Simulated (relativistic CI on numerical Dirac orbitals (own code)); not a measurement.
Level scheme of Ra XIII

Computed by Dirac-Coulomb-Breit CI, KLI orbitals optimised for each configuration, model QED, unscaled Slater integrals (own radial code, finite nucleus).

Configuration list (outside the closed core [Kr] 4d10 4f14): 5s2 5p6 5d8, 5s2 5p6 5d7 5f, 5s2 5p6 5d7 6s, 5s2 5p5 5d9, 5s2 5p6 5d7 6p, 5s2 5p6 5d7 5g, 5s2 5p6 5d6 6s 6p, 5s 5p6 5d9, 5s2 5p6 5d6 5f 6s, 5s2 5p5 5d8 5f, 5s2 5p6 5d7 6d, 5s2 5p6 5d7 7s, 5s2 5p5 5d8 5g, 5s2 5p6 5d7 7p, 5s2 5p5 5d8 6s, 5s2 5p6 5d7 6f, 5p6 5d10, 5s 5p6 5d8 5f, 5s2 5p6 5d7 7d, 5s2 5p6 5d7 8s, 5s2 5p6 5d6 5g 6p, 5s2 5p5 5d8 6p, 5s2 5p6 5d7 8p, 5s2 5p6 5d7 6g, 5p6 5d9 5f, 5s2 5p6 5d6 6s2, 5s2 5p6 5d5 5f 6s2, 5s2 5p6 5d5 6s2 6p, 5s2 5p6 5d5 5g 6s2. Double excitations out of closed p, d and f shells are left out; levels of such configurations are missing from the list, as are those of other unlisted configurations, and high levels can miss mixing partners. Some configurations lack a partner that the ground configuration has and come out too high, among them 5s2 5p5 5d8 5f, 5s2 5p5 5d8 5g, 5s2 5p5 5d8 6s, 5s2 5p5 5d8 6p.

The lowest level is 5s2 5p6 5d8 3F_4, with 90 % of that term; Hund's rules for 5s2 5p6 5d8 give 3F with J = 4, in agreement.

```
No.   Configuration  Term  J   E (eV)    %   Next component (%)  Lifetime (s)      jj configuration (%)
  1     5s2 5p6 5d8    3F  4   0.0000   90                 9 1G                            5d5/2^4 (97)
  2     5s2 5p6 5d8    1D  2   1.7581   48                38 3P      1.08e+02              5d5/2^4 (98)
  3     5s2 5p6 5d8    3P  0   5.3684   68                31 1S      6.36e-01              5d5/2^4 (91)
  4     5s2 5p6 5d8    3F  3   5.7119   99  1 5s2 5p5 5d8 5f 3F      4.15e-04      5d3/2^3 5d5/2^5 (99)
  5     5s2 5p6 5d8    3P  2   7.4034   50                38 3F      7.31e-04      5d3/2^3 5d5/2^5 (95)
  6     5s2 5p6 5d8    3P  1   8.2443   99  1 5s2 5p5 5d8 5f 3P      7.12e-04      5d3/2^3 5d5/2^5 (99)
  7     5s2 5p6 5d8    1G  4   8.6825   90                 9 3F      1.04e-03      5d3/2^3 5d5/2^5 (97)
  8     5s2 5p6 5d8    3F  2  12.8936   49                40 1D      2.22e-04      5d3/2^2 5d5/2^6 (96)
  9     5s2 5p6 5d8    1S  0  18.3997   68                31 3P      1.03e-04      5d3/2^2 5d5/2^6 (91)
 10  5s2 5p6 5d7 6s    5F  5  56.9387   73                24 3G      7.49e-06           5d5/2^3 6s (92)
 11  5s2 5p6 5d7 6s    3F  4  58.5829   40                26 5F      9.32e-07           5d5/2^3 6s (92)
 12  5s2 5p6 5d7 6s    3P  2  59.9256   49                22 5P      1.84e-06           5d5/2^3 6s (95)
 13  5s2 5p6 5d7 6s    3D  1  60.4740   31                28 3P      1.18e-06           5d5/2^3 6s (93)
 14  5s2 5p6 5d7 6s    3D  3  60.6211   40                30 5P      2.73e-06           5d5/2^3 6s (84)
 15  5s2 5p6 5d7 6s    5F  2  61.5109   24                22 3D      1.23e-06           5d5/2^3 6s (80)
 16  5s2 5p6 5d7 6s    5F  4  62.8143   67                21 3F      1.46e-06   5d3/2^3 5d5/2^4 6s (90)
 17  5s2 5p6 5d7 6s    5F  3  63.4345   49                21 3F      2.12e-06   5d3/2^3 5d5/2^4 6s (91)
 18  5s2 5p6 5d7 6s    3G  5  64.5996   44                27 3H      1.60e-06   5d3/2^3 5d5/2^4 6s (90)
 19  5s2 5p6 5d7 6s    5F  1  64.6228   34                32 5P      3.43e-06   5d3/2^3 5d5/2^4 6s (93)
 20  5s2 5p6 5d7 6s    3F  3  65.0306   40                38 5P      9.22e-07   5d3/2^3 5d5/2^4 6s (96)
 21  5s2 5p6 5d7 6s    3F  2  65.2109   24                23 5P      8.29e-07   5d3/2^3 5d5/2^4 6s (89)
 22  5s2 5p6 5d7 6s    3H  4  65.4147   34                33 3F      8.72e-07   5d3/2^3 5d5/2^4 6s (98)
 23  5s2 5p6 5d7 6s    3P  1  66.0234   34                26 1P      7.52e-07   5d3/2^3 5d5/2^4 6s (90)
 24  5s2 5p6 5d7 6s    3P  2  66.2111   50                19 5F      5.93e-07   5d3/2^3 5d5/2^4 6s (81)
 25  5s2 5p6 5d7 6s    3H  6  66.2474  100                           1.33e-06  5d3/2^3 5d5/2^4 6s (100)
 26  5s2 5p6 5d7 6s    3P  0  66.6423  100                           7.68e-07   5d3/2^3 5d5/2^4 6s (99)
 27  5s2 5p6 5d7 6s    1H  5  67.0462   52                43 3H      9.22e-07   5d3/2^3 5d5/2^4 6s (98)
 28  5s2 5p6 5d7 6s    3G  3  67.3912   56                28 3F      1.27e-06   5d3/2^3 5d5/2^4 6s (87)
 29  5s2 5p6 5d7 6s    3F  4  67.5206   40                29 1G      9.27e-07   5d3/2^3 5d5/2^4 6s (93)
 30  5s2 5p6 5d7 6s    3F  2  68.6981   74                12 1D      1.07e-06   5d3/2^3 5d5/2^4 6s (93)
```

Energies count from the lowest computed level; lifetimes are radiative, by E1, M1, E2, M2, E3 decay to levels of this space only. Filled j subshells are mostly left out of the jj labels.

The mean weight of the leading LS term, summed over parents, in these 30 levels is 57 %, and that of the leading jj configuration (from the same eigenvectors) 93 %, so jj coupling describes them better and the LS labels are nominal.

At this charge transitions that keep the count of f electrons are usually good to a few per cent. Terms inside the open d or f shell come out 10 to 20 % too wide with unscaled integrals. Levels and lines within the n = 5 or 6 shells can be off by up to 10 % or somewhat more, and those that change n by about 2 %, since core polarisation is missing. Levels that differ in their count of f electrons can be misplaced by several ten thousand cm⁻¹, since the correlation energy of f electrons is missing or only estimated; rates across such gaps can be off by orders of magnitude.

LS names give the leading component of a level, which can be under half, so a name can repeat, a term be missing and a line seem to break the LS rules.

Run time: the calculation behind this needed 19 s on one thread of Intel Xeon Platinum 8259CL (Skylake/Cascade Lake). The host was shared, so the time is rough.
